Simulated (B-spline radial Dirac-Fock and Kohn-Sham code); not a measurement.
Photoabsorption cross section of Bk⁵⁺ by shell

System: the Bk⁵⁺ ion in the configuration [Rn] 5f6.

Input file task.json (cfg lists n, l and occupation; rrms is the nuclear radius in fm):

```json
{"items": [{
  "Z": 97,
  "q": 5,
  "cfg": [[1, 0, 2], [2, 0, 2], [2, 1, 6], [3, 0, 2], [3, 1, 6], [3, 2, 10], [4, 0, 2], [4, 1, 6], [4, 2, 10], [4, 3, 14], [5, 0, 2], [5, 1, 6], [5, 2, 10], [5, 3, 6], [6, 0, 2], [6, 1, 6]],
  "A": 247,
  "rrms": 5.8153,
  "do": ["binding", "quiet", "photo"],
  "hv": [44.5, 50.3, 74.5, 244.0, 312.0, 335.0, 411.0, 1130.0, 1360.0, 2410.0, 2810.0, 3130.0, 6050.0, 11000.0, 14500.0, 16600.0, 32400.0, 42300.0, 62900.0, 70900.0, 92900.0, 101000.0, 107000.0, 125000.0]
}]}
```

Command: `python xray_run.py task.json out`

Calculated with a radial atomic solver, using a relativistic central-field model (Hartree-Slater potential of the initial state, Latter tail, multipole expansion of the photon field, Dirac-Fock thresholds).

Computed thresholds (eV): K 131623.1, L1 25341.2, L2 24445.1, L3 19509.3, M1 6629.8, M2 6223.3, M3 5060.9, M4 4430.9, M5 4205.2, N1 1830.6, N2 1643.8, N3 1329.9, N4 1034.8, N5 978.2, N6 587.9, N7 573.0, O1 479.5, O2 401.9, O3 323.7, O4 206.8, O5 194.9, O6 71.58, O7 69.87, P1 123.6, P2 96.64, P3 81.02.

```
photon energy (eV)  total (b)  K (%)  L (%)  M (%)  N (%)  O (%)  P (%)
              74.5  1.597e+07      –      –      –      –  100.0      –
               244     669000      –      –      –      –   77.0   23.0
               312     515700      –      –      –      –   79.7   20.3
               335     764900      –      –      –      –   87.7   12.3
               411     806100      –      –      –      –   91.0    9.0
              1130  2.594e+06      –      –      –   87.6   11.7    0.7
              1360  1.961e+06      –      –      –   87.7   11.6    0.7
              2410     617300      –      –      –   85.6   13.4    0.9
              2810     439500      –      –      –   85.0   14.0    1.0
              3130     345000      –      –      –   84.5   14.4    1.1
              6050     265400      –      –   72.4   22.6    4.6    0.4
             11000      66320      –      –   74.6   20.2    4.6    0.6
             14500      32790      –      –   74.4   20.2    4.7    0.6
             16600      23190      –      –   74.3   20.2    4.8    0.7
             32400      15620      –   73.9   19.3    5.3    1.3    0.2
             42300       7863      –   74.4   18.9    5.2    1.3    0.2
             62900       2777      –   74.7   18.6    5.1    1.3    0.2
             70900       2021      –   74.8   18.6    5.1    1.3    0.2
             92900      983.3      –   74.9   18.5    5.1    1.3    0.3
            101000      786.3      –   74.9   18.4    5.1    1.3    0.3
            107000      673.8      –   74.9   18.4    5.1    1.3    0.3
            125000      444.5      –   75.0   18.4    5.1    1.3    0.3
```

Run: 9.1 s of CPU time on 1 thread of Neoverse-V1 (shared host), peak memory 0.44 GiB.
